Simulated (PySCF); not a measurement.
## SiGe3H10O3

SiGe3H10O3 is a molecule, neutral, singlet. The structure, one conformer, was relaxed in the gas phase by PBE0-D3(BJ)/def2-SVP. No frequency run checks that it is a minimum.

SMILES: [GeH3][O][SiH]([O][GeH3])[O][GeH3]

```xyz
17

Si   -0.667    1.095    0.334
O    -1.005    0.656   -1.222
Ge    0.082    0.454   -2.625
O     0.952    1.383    0.479
Ge    2.188    0.500    1.419
O    -1.076   -0.149    1.339
Ge   -1.787   -1.746    0.970
H    -1.428    2.312    0.689
H    -0.820   -0.042   -3.764
H     0.724    1.809   -2.964
H     1.155   -0.594   -2.275
H     2.154   -0.987    1.018
H     1.899    0.674    2.918
H     3.526    1.143    1.026
H    -0.882   -2.475   -0.039
H    -1.822   -2.488    2.314
H    -3.202   -1.546    0.402
```
(Å; atoms numbered from 1)

Shieldings: GIAO PBE0/pcSseg-1. Shifts are against computed references at the same level: H TMS (σ 31.27 ppm), Si TMS (σ 352.0 ppm). Core levels by delta-SCF with SCAN, pcX-2 on the ionised atom and pcseg-1 elsewhere, spin-free X2C (2p3/2 is the spin-free 2p value less a third of a first-order spin-orbit splitting); from the vacuum level, for chosen atoms.

Question: Give the NMR and core-level values of the distinct atoms.

Answer: 
```csv
atoms,bonded to,σ (ppm),δ (ppm),core level (eV)
Si1,3 O + 1 H,404.9,-52.9,2p3/2 107.53
O2,1 Ge + 1 Si,286.0,-,1s 537.20
Ge3,1 O + 3 H,1420.6,-,-
O4,1 Ge + 1 Si,286.2,-,1s 537.20
Ge5,1 O + 3 H,1420.7,-,-
O6,1 Ge + 1 Si,286.2,-,1s 537.19
Ge7,1 O + 3 H,1420.2,-,-
H8,1 Si,26.75,4.52,-
H9 H10 H11,1 Ge,26.11,5.16,-
H12 H13 H14,1 Ge,26.11,5.16,-
H15 H16 H17,1 Ge,26.11,5.16,-
```

Values are those of this one static structure, with the three H of a rotating XH3 group averaged; atoms that internal rotation interchanges would show their mean in an NMR spectrum.

Question: By CAM-B3LYP/def2-SVPD (TDDFT singlets, Tamm-Dancoff triplets, ionisation by delta-SCF), where does absorption start, and what does vertical ionisation take?

Answer: The lowest singlet lies at 7.33 eV (f 0.010), the strongest of the first 6 at 7.79 eV (f 0.028), the lowest triplet at 6.93 eV; vertical ionisation takes 10.40 eV.

Shieldings and excitations lack spin-orbit coupling, which matters at and next to atoms heavier than Zn.

Timing: 3 timed runs behind this (inputs of 17 atoms) needed 48 s to 9 min of wall time each, on one thread of Intel Xeon 6975P-C. For example: PBE0/pcSseg-1 NMR shielding, 52 s; TDDFT CAM-B3LYP/def2-SVPD, 9 min. Each time covers all that its run computed. The hosts were shared with other jobs.
